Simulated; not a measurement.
Two structures of CH4Cl2Si, singlet, reached by relaxing down either side of one saddle point (PBE0-D4/def2-TZVP). Energies are electronic, without zero-point energy. Program: an electronic-structure code. Basis: def2-TZVPP and def2-QZVPP. Cores are frozen in the correlated methods. Extrapolation: Hartree–Fock as exp(−7.88 √X), correlation as X^−2.97. First:

| atom | x (Å) | y (Å) | z (Å) |
| --- | --- | --- | --- |
| Si1 | 0.0188 | 1.2323 | -0.4635 |
| C2 | 1.0719 | -0.3344 | -0.3564 |
| H3 | -2.0963 | 0.1239 | 1.2347 |
| Cl4 | -1.2111 | 0.5339 | 2.0736 |
| Cl5 | -1.7077 | 0.3629 | -1.3690 |
| H6 | 1.4892 | -0.4884 | -1.3615 |
| H7 | 1.9125 | -0.1923 | 0.3285 |
| H8 | 0.5225 | -1.2378 | -0.0864 |

Second:

Si1  (-0.744, 2.098, -0.049)
C2  (0.895, -0.992, 0.098)
H3  (0.115, -1.034, 0.858)
Cl4  (-2.094, 1.400, 1.370)
Cl5  (-1.651, 1.470, -1.812)
H6  (0.442, -0.962, -0.893)
H7  (1.512, -0.104, 0.249)
H8  (1.526, -1.877, 0.179)
(Å)

Question: Which bonds change from the first to the second?

Answer: CH₃ClSi ([CH3][Si][Cl]) + HCl → SiCl₂ + CH₄; bonds formed: Si1–Cl4, C2–H3; bonds broken: Si1–C2, H3–Cl4.

Question: Give the saddle point's structure and its height above each. (To be estimated.)

Answer: By the calculation: 61.8 kJ/mol above the first and 195.3 kJ/mol above the second (CCSD(T) at an estimated basis limit (MP2 extrapolated from triple and quadruple zeta, plus CCSD(T) − MP2 in triple zeta)).
```csv
atom,x (Å),y (Å),z (Å)
Si1,-0.1793,1.3705,-0.3434
C2,0.7268,-0.4242,-0.0466
H3,-0.4546,-0.0835,0.8645
Cl4,-1.4572,0.6476,1.6415
Cl5,-1.5701,0.6811,-1.7642
H6,1.1221,-0.4498,-1.0697
H7,1.5653,-0.3353,0.6464
H8,0.2468,-1.4064,0.0715
```

The search had been set up for a 1,1-elimination (forming C2–H3, breaking Si1–C2, Si1–H3); from that guess it ended on this step instead.

The T1 diagnostic stays at or below 0.012. The restricted Hartree–Fock reference is unstable towards an unrestricted one at one or more of these structures.

Labels in which every atom is bracketed show which atoms are joined, not bond orders.

For scale, one of the runs: CCSD(T)/def2-TZVPP, 213 basis functions (an equivalent command: `dft run in.yaml --threads 4`). The run took 53 s on 4 CPU threads (shared host), with 2.8 GiB of host memory at its peak.
